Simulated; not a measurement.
# Isomers

Structures of CH$_{4}$AlNSi, closed shell, relaxed at PBE0-D4/def2-TZVP (vibrations not checked; lower isomers may exist, and structures with a doubtful reference or unclear bonds are left out). Basis: def2-TZVPP; cores frozen in the correlated methods. B3LYP uses VWN-RPA correlation.

Q: Rank them by CCSD(T) energy, lowest first, and give each one's height above the lowest. Links in brackets join atoms within 1.22 times the sum of their covalent radii (1.1 for two metals). (Judge from chemistry; the value comes from the calculation.)
A.
CH₄AlNSi ([CH3][Si]1[N][AlH]1)
```
8
angstrom
C -0.3864 1.5104 -0.6051
Si -0.1854 -0.2158 0.0852
N 1.3152 -0.8855 0.3648
Al 0.3168 -2.2552 0.9017
H -0.9240 1.4815 -1.5566
H -0.9609 2.1351 0.0838
H 0.6057 1.9441 -0.7562
H 0.2190 -3.7145 1.4824
```
B.
CH₄AlNSi ([N]1[C]2[AlH2][SiH2]12)
```
8
angstrom
Al -0.9283 1.1037 -0.2557
C 1.0032 0.5134 -0.6597
N 1.7732 -0.3723 -0.4640
Si 0.1676 -1.0155 0.4942
H -1.8272 0.9815 -1.5497
H -0.9396 2.2744 0.8055
H 0.7618 -1.1803 1.8394
H -0.0107 -2.3048 -0.2101
```
C.
CH₄AlNSi ([NH][C][SiH][AlH2])
```
8
angstrom
N -0.3392 -1.2350 1.8076
C -0.4221 -1.0160 0.6330
Si -0.9170 -0.7395 -1.0725
Al 0.1872 1.3864 -0.7708
H 0.3907 -0.9424 2.4443
H 0.0949 -1.6728 -1.6780
H -0.1066 2.2257 0.5480
H 1.1120 1.9936 -1.9116
```
D.
CH₄AlNSi ([N][C][AlH][SiH3])
```
8
angstrom
N 1.9661 -2.0072 1.8949
C 1.6474 -1.1620 1.1757
Al 1.0526 0.2404 -0.0279
Si -1.3360 0.3987 -0.5231
H 2.1917 1.1752 -0.5918
H -1.8438 1.7363 -0.1075
H -1.5513 0.2694 -1.9917
H -2.1266 -0.6508 0.1715
```

A: The calculation gives: D (0.000 eV), A (0.575 eV), B (0.746 eV), C (1.851 eV). Heights count from the lowest.

Q: Do PBE-D4, r2SCAN-D4, PBE0-D4, B3LYP-D4, wB97M-V, HF, MP2 give the same order? (Judge from chemistry; the calculation decides.)

A: The calculation gives: Lowest first: HF D < B < A < C. The others agree with CCSD(T).

No T1 diagnostic of these runs exceeds 0.019. The restricted Hartree–Fock reference is unstable towards an unrestricted one at one or more of these structures.

For scale, one of the runs: CCSD(T)/def2-TZVPP, 202 basis functions, launched by `dft run in.yaml --threads 2 --pin off --events-out ev --progress --plain --max-ram 4352MiB`. The run took 47 s on 2 CPU threads of an Arm Neoverse V1 (shared host), with 2.3 GiB of host memory at its peak.
